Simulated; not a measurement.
One change: `[CH3][Mo](=[NH])(=[NH])[F]` becomes `[CH3][Mo](=[NH])(=[NH])[Cl]`.

PBE0-D4/def2-TZVP geometries, multiplicity 1. Each molecule was computed in one conformer, which needn't be the lowest.

Elements past krypton have def2 core potentials.

```tsv
property	`[CH3][Mo](=[NH])(=[NH])[F]`
HOMO–LUMO gap (ωB97M-V/def2-TZVPP) / eV	10.52
HOMO energy (B3LYP/def2-TZVPP) / eV	-7.85
zero-point energy (PBE0-D4/def2-TZVP) / kJ/mol	173.0
LUMO energy (PBE/def2-TZVPP) / eV	-2.73
HOMO–LUMO gap (B3LYP/def2-TZVPP) / eV	5.69
HOMO energy (PBE/def2-TZVPP) / eV	-6.72
```

Question: What does the change do to each property? (An estimate is asked.)

Answer: the program gave:
```csv
property,`[CH3][Mo](=[NH])(=[NH])[Cl]`,shift
HOMO–LUMO gap (ωB97M-V/def2-TZVPP) / eV,10.02,-0.50
HOMO energy (B3LYP/def2-TZVPP) / eV,-7.78,0.07
zero-point energy (PBE0-D4/def2-TZVP) / kJ/mol,170.8,-2.2
LUMO energy (PBE/def2-TZVPP) / eV,-3.04,-0.31
HOMO–LUMO gap (B3LYP/def2-TZVPP) / eV,5.30,-0.39
HOMO energy (PBE/def2-TZVPP) / eV,-6.71,0.01
```

With PBE0 the HOMO rises by 0.05 eV and the LUMO falls by 0.35 eV, so the gap narrows by about 0.40 eV. PBE moves the HOMO by 0.01 eV and ωB97M-V by 0.10 eV.

B3LYP here is the variant with VWN-RPA as its local correlation; programs differ in this.

Positive LUMOs are unbound, so they and the gaps depend on the basis.

Wall times of runs on species here (10 atoms): PBE0-D4/def2-TZVPP single point (2 runs), 2 to 3.2 s each; B97M-V/def2-TZVPP single point (2 runs), 5 to 11 s each; PBE0-D4/def2-TZVP relaxation (2 runs), 16 to 24 s each; PBE0-D4/def2-TZVP vibrational analysis (2 runs), 87 s to 2.3 min each. They ran on 4 threads of Arm Neoverse V1 or Intel Xeon 6975P-C. The hosts were shared, and the program was a development build.
